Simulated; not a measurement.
Q: The mean radii <r> (bohr) of the occupied orbitals of an atom or ion are listed with their occupations. Method: scalar-relativistic Kohn-Sham, LDA (Slater exchange, VWN5 correlation), spin-unpolarised, spherical densities, finite nucleus; Fermi nuclear charge, rms radius of each element as measured or else 0.836 A^(1/3) + 0.57 fm; computed with a radial shooting solver on a logarithmic mesh with Libxc functionals.

orbital  occ.      <r>
1s          2  0.01261
2s          2  0.05288
2p          6  0.05001
3s          2   0.1366
3p          6   0.1420
3d         10   0.1295
4s          2   0.2941
4p          6   0.3190
4d         10   0.3300
4f         14   0.3215
5s          2   0.6009
5p          6   0.6795
5d         10   0.7894
6s          2    1.328
6p          6    1.672
5f          9    1.223

Name the element and its charge.

A: Z = 97, berkelium, charge +2: Bk2+ in [Rn] 5f9. The 1s radius gives Z: for a bare nucleus <r> = (2 gamma + 1)/(2Z) with gamma = sqrt(1 - (Z/c)^2), 0.01244 bohr for Z = 97, and screening makes it slightly larger (0.01261 here). The occupations add up to 95, and the charge is Z minus that.

Run time: the run behind this took 0.23 s (wall time) on one thread (processor not recorded).
